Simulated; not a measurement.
Reactions of C₂H₇BO₂, SMILES `OBCCO`.

Computed with an electronic-structure code on PBE0-D4/def2-TZVP structures; ΔE is electronic, products minus reactants. CCSD(T)/CBS is the MP2 limit (def2-TZVPP, def2-QZVPP) plus CCSD(T) − MP2 in def2-TZVPP, frozen cores. This one scheme is used for every species. One conformer a species, not always the lowest.

```json
{"reaction": "`OBCCO` + `N[SiH3]` → `OCCN[SiH3]` + `BO`", "MP2/CBS(def2) (kcal/mol)": "17.5", "HF/CBS(def2) (kcal/mol)": "16.3"}
{"reaction": "`OBCCO` + `O[SiH2][SiH3]` → `OBO[SiH2][SiH3]` + `CCO`", "MP2/CBS(def2) (kcal/mol)": "-33.4", "HF/CBS(def2) (kcal/mol)": "-36.9"}
{"reaction": "`OBCCO` + `OCF` → `OBOCF` + `CCO`", "MP2/CBS(def2) (kcal/mol)": "-30.8", "HF/CBS(def2) (kcal/mol)": "-34.4"}
{"reaction": "`OBCCO` + H₂ → `CBO` + CH₃OH", "MP2/CBS(def2) (kcal/mol)": "-12.8", "HF/CBS(def2) (kcal/mol)": "-18.7"}
{"reaction": "`OBCCO` + H₂ → `CCO` + `BO`", "MP2/CBS(def2) (kcal/mol)": "-3.0", "HF/CBS(def2) (kcal/mol)": "-9.6"}
{"reaction": "`OBCCO` + `O=CO` → `O=COCO` + `CBO`", "MP2/CBS(def2) (kcal/mol)": "0.2", "HF/CBS(def2) (kcal/mol)": "-1.8"}
{"reaction": "`OBCCO` + `[SiH3]S` → `OBS[SiH3]` + `CCO`", "MP2/CBS(def2) (kcal/mol)": "-17.1", "HF/CBS(def2) (kcal/mol)": "-13.7"}
{"reaction": "`OBCCO` + H₂O → `OBCO` + CH₃OH", "MP2/CBS(def2) (kcal/mol)": "17.7", "HF/CBS(def2) (kcal/mol)": "12.4"}
{"reaction": "`OBCCO` + `CBN` → `CBNCO` + `CBO`", "MP2/CBS(def2) (kcal/mol)": "-0.5", "HF/CBS(def2) (kcal/mol)": "-1.1"}
{"reaction": "`OBCCO` + CH₃NH₂ → `CNBO` + `CCO`", "MP2/CBS(def2) (kcal/mol)": "-29.4", "HF/CBS(def2) (kcal/mol)": "-30.3"}
```

Q: Give the CCSD(T)/CBS values in the same order. (An estimate is asked.)

A: The calculation gave: 17.2, -33.4, -30.7, -13.5, -3.9, -0.5, -16.1, 16.3, -0.7, -28.9 kcal/mol.

Largest T1 diagnostic: 0.016, for `O=CO`.

Wall times of runs on species here (2 to 14 atoms): PBE0-D4/def2-TZVPP single point (22 runs), 0.05 to 6 s each on 2 to 4 threads; MP2/def2-QZVPP single point (16 runs), 4.3 to 44 s each on 2 to 4 threads; CCSD(T)/def2-TZVPP single point (22 runs), 0.1 s to 5.7 min each on 2 to 4 threads, plus one NVIDIA H100 GPU for one of the runs; PBE0-D4/def2-TZVP vibrational analysis (20 runs), 0.15 s to 4.2 min each on 2 to 4 threads. They ran on various AMD EPYC, Arm Neoverse and Intel Xeon processors (where recorded). Some hosts and some GPUs were shared, and the program was a development build.
